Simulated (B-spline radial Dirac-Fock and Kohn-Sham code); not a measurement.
# Scattering functions of Rb

System: atomic rubidium, [Kr] 5p1 (not the ground configuration).

Input of the calculation (task.json; shells as n, l, electrons):

```json
{"items": [{
  "Z": 37,
  "q": 0,
  "cfg": [[1, 0, 2], [2, 0, 2], [2, 1, 6], [3, 0, 2], [3, 1, 6], [3, 2, 10], [4, 0, 2], [4, 1, 6], [5, 1, 1]],
  "A": 85,
  "rrms": 4.2036,
  "do": ["scatter"],
  "s": [0.0, 0.04, 0.05, 0.06, 0.08, 0.11, 0.14, 0.18, 0.23, 0.29, 0.37, 0.48, 0.62, 0.8, 1.02, 1.32, 1.7, 2.18, 2.8, 3.61, 4.64, 5.97, 7.67],
  "pz": [0, 0.1, 0.15, 0.21, 0.31, 0.45, 0.66, 0.97, 1.4, 2.1, 3.0, 4.4, 6.4, 9.4, 14.0, 20.0, 29.0, 43.0, 63.0, 91.0, 130.0],
  "hv_scatter": [8047.8, 10000, 17479.3, 20000, 30000, 100000, 200000, 1000000]
}]}
```

Command: `python xray_run.py task.json out`

These are calculated numbers from a radial B-spline solver; the model is Dirac-Fock orbitals of the configuration average with a finite nucleus. f₀ is the Fourier transform of the spherical electron density, S the Waller-Hartree incoherent function, and s = sin θ/λ.

```tsv
s (Å⁻¹)	f₀	S
0	37.000	0.000
0.04	36.082	1.215
0.05	35.707	1.563
0.06	35.330	1.879
0.08	34.589	2.513
0.11	33.447	3.591
0.14	32.177	4.751
0.18	30.334	6.283
0.23	28.027	8.087
0.29	25.530	10.077
0.37	22.802	12.402
0.48	19.864	14.968
0.62	16.747	17.584
0.8	13.272	20.452
1.02	10.025	23.371
1.32	7.426	26.412
1.7	5.914	29.027
2.18	4.821	31.166
2.8	3.591	32.960
3.61	2.376	34.335
4.64	1.584	35.235
5.97	1.191	35.863
7.67	0.943	36.351
```

f₀ starts at the number of electrons, 37, and has fallen to half at s ≈ 0.54 Å⁻¹. The sum of ⟨r²⟩ over the electrons is 97.57 bohr². It fixes the forward electron scattering factor, f_e(0) = (a₀/3)Σ⟨r²⟩ = 17.211 Å.
